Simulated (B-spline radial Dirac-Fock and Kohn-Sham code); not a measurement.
These are calculated numbers from a radial atomic solver; the model is Dirac-Fock energy differences between relaxed states, corrected for Breit and QED terms. Electron correlation is not included.

Question: An atom or ion in its tabulated ground configuration has these computed binding energies (the last is its least bound level). Which is it?

```tsv
level	binding energy (eV)
K	8105.4
L1	1659.3
L2,3	1571.5
```

Answer: Fe¹⁹⁺: Z = 26 with 7 electrons, [He] 2s2 2p3. The hydrogen-like estimate √(E/Ry) = 24.4 for the K level lies 1.6 below Z; the outermost level, at 1571.5 eV, fixes the charge.

Question: An atom or ion in its tabulated ground configuration has these computed binding energies (the last is its least bound level). Which is it?

```tsv
level	binding energy (eV)
L1	39063.2
L2	38040.7
M3	11464.7
M4	10806.8
M5	10426.2
N1	6852.2
N2,3	6169.6
```

Answer: Bh⁷⁵⁺: Z = 107 with 32 electrons, [Ar] 3d10 4s2 4p2.

Question: Identify the element and charge state from the binding energies below (tabulated ground configuration; the least bound level is included).

| level | binding energy (eV) |
| --- | --- |
| 1s | 52037.5 |
| 2s | 12227.4 |
| 2p | 11557.6 |

Answer: Sm⁵⁵⁺: Z = 62 with 7 electrons, [He] 2s2 2p3. The hydrogen-like estimate √(E/Ry) = 61.8 for the K level lies 0.2 below Z (screening lowers it, relativity raises it); the outermost level, at 11557.6 eV, fixes the charge.

Question: Identify the element and charge state from the binding energies below (tabulated ground configuration; the least bound level is included).

| level | binding energy (eV) |
| --- | --- |
| 1s | 11642.9 |
| 2s | 2402.7 |
| 2p | 2266.8 |

Answer: Ga²³⁺: Z = 31 with 8 electrons, [He] 2s2 2p4. The hydrogen-like estimate √(E/Ry) = 29.3 for the K level lies 1.7 below Z; the outermost level, at 2266.8 eV, fixes the charge.
